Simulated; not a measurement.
A set of 12 reactions (redistribution), with CCSD(T)/CBS values in kJ/mol:

```json
{"reaction": "`F[SiH2]O[SiH2]Cl` + `C[SiH](N)Cl` → `C[SiH2]O[SiH2]F` + `N[SiH](Cl)Cl`", "ΔE": "8.9"}
{"reaction": "`CC[BH][AlH2]` + `O[SiH](F)CCl` → `[AlH2][BH]CCl` + `CC[SiH](O)F`", "ΔE": "-10.6"}
{"reaction": "`CC(C)[O][Sn][OH]` + `SBS` → `[OH][Sn][SH]` + `CC(C)OBS`", "ΔE": "-83.6"}
{"reaction": "`CS[SiH](O)F` + `[CH3][Al]([Cl])[BH]O` → `[CH3][Al]([Cl])[SiH](O)F` + `CSBO`", "ΔE": "-26.3"}
{"reaction": "`C[CH2][SbH][SiH3]` + `CB(Cl)Cl` → `[CH3][SbH][SiH3]` + `CCB(Cl)Cl`", "ΔE": "1.3"}
{"reaction": "`N=C[SiH](N)F` + `B1CO1` → `N=C[SiH2]F` + `NB1CO1`", "ΔE": "-21.1"}
{"reaction": "`N[Si]1(F)OCO1` + `C[SiH2][SiH2]S` → `N[SiH]1OCO1` + `C[SiH](F)[SiH2]S`", "ΔE": "32.6"}
{"reaction": "`FB(CCl)[SiH2]S` + `CN[SiH3]` → `[SiH3]N[SiH2]S` + `CB(F)CCl`", "ΔE": "-184.5"}
{"reaction": "`[CH3][GeH]([F])[SiH3]` + `FC(F)[SiH2][SiH3]` → `FC([SiH3])[SiH2][SiH3]` + `[CH3][GeH]([F])[F]`", "ΔE": "-114.9"}
{"reaction": "`CS[SiH]` + `S[SiH2]Cl` → `CS[Si]Cl` + `[SiH3]S`", "ΔE": "-20.1"}
{"reaction": "`FC(F)(F)COB(Cl)Cl` + `[CH3][AlH][Br]` → `FC(F)(F)COBCl` + `[CH3][Al]([Cl])[Br]`", "ΔE": "-94.5"}
{"reaction": "`C#[C][Zr]([Cl])([Cl])[Cl]` + `COB(O)OC` → `C#[C][Zr]([Cl])([Cl])[O]C` + `COB(O)Cl`", "ΔE": "42.6"}
```

Calculated with an electronic-structure code (gas phase, PBE0-D4/def2-TZVP geometries, no zero-point term in ΔE). CCSD(T)/CBS is the MP2 limit (def2-TZVPP, def2-QZVPP) plus CCSD(T) − MP2 in def2-TZVPP, frozen cores. This one scheme is used for every species. DFT in def2-TZVPP. B3LYP here is the variant with VWN-RPA as its local correlation; programs differ in this. def2 core potentials past Kr. For Br, Ge, Sb, Sn, Zr outer-core shells are correlated without core-valence functions, which leaves a few kJ/mol of doubt a bond. Scalar relativity is left out up to krypton. Each species was taken in one conformer, which may not be the lowest. Close contacts that the SMILES don't draw, and that count in the energies: Cl···B 2.18 Å in `[AlH2][BH]CCl`.

(1) Give the mean, mean absolute and largest difference (level minus CCSD(T)/CBS, kJ/mol) for: B3LYP-D4, ωB97X-V, ωB97M-V, B2PLYP, PBE, HF/def2-TZVPP, SCS-MP2/def2-TZVPP, CCSD/def2-TZVPP, CCSD(T)/def2-TZVPP, HF/def2-QZVPP, SCS-MP2/def2-QZVPP, HF/CBS(def2), MP2/CBS(def2), CCSD/CBS(def2). (An estimate is asked.)

The largest T1 diagnostic in the set is 0.017, for `[OH][Sn][SH]` (customary mark 0.02).

CCSD(T)/CBS is a level of theory with its own doubt, and the functionals carry their triple-zeta basis error, so these figures describe this set and don't rank the functionals.

Answers

(1) The calculation gave: 
```csv
level,mean,mean absolute,largest
B3LYP-D4,-0.3,3.9,7.9
ωB97X-V,0.5,3.2,7.0
ωB97M-V,-0.5,2.3,-5.3
B2PLYP,-1.5,2.3,-5.8
PBE,0.4,8.1,23.8
HF/def2-TZVPP,-1.4,8.5,-25.9
SCS-MP2/def2-TZVPP,-1.7,2.1,-6.9
CCSD/def2-TZVPP,-0.2,2.1,-5.8
CCSD(T)/def2-TZVPP,-0.1,1.8,3.3
HF/def2-QZVPP,-1.6,8.6,-25.8
SCS-MP2/def2-QZVPP,-1.8,2.1,-9.6
HF/CBS(def2),-1.6,8.7,-25.7
MP2/CBS(def2),-2.1,3.1,-11.3
CCSD/CBS(def2),-0.1,1.7,4.4
```

Wall times of runs on species here (5 to 15 atoms): PBE0-D4/def2-TZVPP single point (48 runs), 1.1 to 25 s each on 2 to 4 threads, plus one NVIDIA H100 GPU for 5 of the runs; wB97X-V/def2-TZVPP single point (48 runs), 2.7 to 33 s each on 2 to 4 threads, plus one NVIDIA H100 GPU for 5 of the runs; wB97M-V/def2-TZVPP single point (48 runs), 3.2 to 42 s each on 2 to 4 threads, plus one NVIDIA H100 GPU for 5 of the runs; CCSD(T)/def2-QZVPP single point (4 runs), 13 to 23 s each on one NVIDIA H100 GPU, with 2 threads; PBE0-D4/def2-TZVP relaxation (48 runs), 7.5 s to 4 min each on 2 to 4 threads, plus one NVIDIA H100 GPU for 8 of the runs; PBE0-D4/def2-TZVP vibrational analysis (33 runs), 28 s to 4.7 min each on 2 to 4 threads, plus one NVIDIA H100 GPU for 3 of the runs. They ran on various AMD EPYC, Arm Neoverse and Intel Xeon processors (where recorded). Some hosts and some GPUs were shared, so the times are rough. The program was a development build.
